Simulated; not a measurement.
Valence configurations of U (all share [Rn]). Calculated with a radial shooting solver on a logarithmic mesh with Libxc functionals: Dirac Kohn-Sham, PBE, spin-unpolarised, spherical densities, point nucleus; open shells are shared between the two j in proportion to 2j + 1. Order these by energy: 5f3 6d1 7s2; 5f1 6d1 7s2 7p2; 5f5 6d0.5 7p0.5; 5f2 6d2 7s2; 5f3 6d0.5 7s2 7p0.5; 5f1 6d3 7s2; 5f3 6d1 7p2; 5f3 6d2.5 7s0.5; 5f3 6d1.5 7s1.5; 5f2 6d4.

Answer. From the lowest, in eV above it: 5f3 6d1 7s2 0.000; 5f3 6d0.5 7s2 7p0.5 0.659; 5f3 6d1.5 7s1.5 0.968; 5f2 6d2 7s2 1.954; 5f3 6d2.5 7s0.5 2.995; 5f2 6d4 5.297; 5f5 6d0.5 7p0.5 6.164; 5f1 6d3 7s2 6.238; 5f3 6d1 7p2 6.424; 5f1 6d1 7s2 7p2 13.375. NIST lists [Rn] 5f3 6d1 7s2 as the ground configuration; this level of theory agrees among the configurations tried. The energies are those of spherical spin-averaged densities, not of single terms.

Run times: 10 timed runs behind this took 0.18 to 2.1 s of wall time each (median 0.2 s), on one thread (processor not recorded).
